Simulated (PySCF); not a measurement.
These 5 structures share the formula [C8H20P]+ (charge +1). Theory: PySCF 2.14.0, PBE0-D3(BJ)/def2-SVP geometry optimisation, gas phase. Energies are electronic, without zero-point or thermal terms, for one conformer each. No frequencies were run at this level. Point groups hold within 0.08 Å.

Question: Order them by energy at this level, lowest first, and give relative energies in kJ/mol.
A. `[CH3:1][CH2:2][CH2:3][P@H+:4]([CH3:5])[C:6]([CH3:7])([CH3:8])[CH3:9]` (charge +1) with C1–C2–C3–P4 -60°, C2–C3–P4–C5 -48°
B. `[CH3:1][CH2:2][CH2:3][CH2:4][PH2+:5][C:6]([CH3:7])([CH3:8])[CH3:9]` (charge +1) with C1–C2–C3–C4 174°, C2–C3–C4–P5 59°, C3–C4–P5–C6 167°
C. `[CH3:1][CH2:2][CH2:3][CH2:4][P@@H+:5]([CH3:6])[CH2:7][CH2:8][CH3:9]` (charge +1) with C1–C2–C3–C4 -175°, C2–C3–C4–P5 -59°, C3–C4–P5–C6 -174°, C4–P5–C7–C8 -173°, P5–C7–C8–C9 -60°
D. `[CH3:1][CH2:2][P+:3]([CH2:4][CH3:5])([CH2:6][CH3:7])[CH2:8][CH3:9]` (charge +1) with C1–C2–P3–C4 -179°, C2–P3–C4–C5 179°, C2–P3–C6–C7 61°, C2–P3–C8–C9 -59°
E. `[CH3:1][CH2:2][P+:3]([CH3:4])([CH2:5][CH3:6])[CH:7]([CH3:8])[CH3:9]` (charge +1) with C1–C2–P3–C4 65°, C2–P3–C5–C6 -62°, C2–P3–C7–C8 -60°

Answer: E (0.0), D (1.7), A (48.4), C (58.5), B (103.9).

Neighbours under 21 kJ/mol apart (CC[P+](C)(CC)C(C)C and CC[P+](CC)(CC)CC; CCC[P@H+](C)C(C)(C)C and CCCC[P@@H+](C)CCC) can change places with a better method, another conformer or zero-point energy.

| SMILES | E (Eh) | E rel (kJ/mol) | dipole about centre of mass (D) | point group | A, B, C (MHz) |
| --- | --- | --- | --- | --- | --- |
| CC[P+](C)(CC)C(C)C | -657.23453 | 0.0 | 0.81 | C1 | 1507, 1078, 860.7 |
| CC[P+](CC)(CC)CC | -657.23390 | 1.7 | 0.01 | near D2d | 1264, 1254, 807.2 |
| CCC[P@H+](C)C(C)(C)C | -657.21608 | 48.4 | 0.82 | C1 | 2175, 790.0, 728.5 |
| CCCC[P@@H+](C)CCC | -657.21227 | 58.5 | 3.28 | C1 | 1747, 708.0, 571.5 |
| CCCC[PH2+]C(C)(C)C | -657.19495 | 103.9 | 1.95 | C1 | 2984, 541.1, 524.2 |

Q: How do the relative energies change in single points at PBE0/pcSseg-1 (no added dispersion term) on the same geometries?

A: 
| SMILES | PBE0-D3(BJ)/def2-SVP (kJ/mol) | PBE0/pcSseg-1 (kJ/mol) | shift |
| --- | --- | --- | --- |
| CC[P+](C)(CC)C(C)C | 0.0 | 0.0 | 0.0 |
| CC[P+](CC)(CC)CC | 1.7 | 2.0 | +0.3 |
| CCC[P@H+](C)C(C)(C)C | 48.4 | 45.1 | -3.3 |
| CCCC[P@@H+](C)CCC | 58.5 | 52.0 | -6.5 |
| CCCC[PH2+]C(C)(C)C | 103.9 | 95.8 | -8.1 |

Each column counts from its own lowest isomer. The order is unchanged; the largest shift is 8.1 kJ/mol.

Wall time of the runs with 29 atoms in the input: PBE0/pcSseg-1 NMR shielding (5 runs), 55 s to 2.1 min each; PBE0-D3(BJ)/def2-SVP geometry optimisation (5 runs), 2.2 to 6.5 min each. They ran on one thread of various AMD EPYC and Arm Neoverse processors. This isn't a like-for-like benchmark. The hosts were shared with other jobs, which can slow a run.
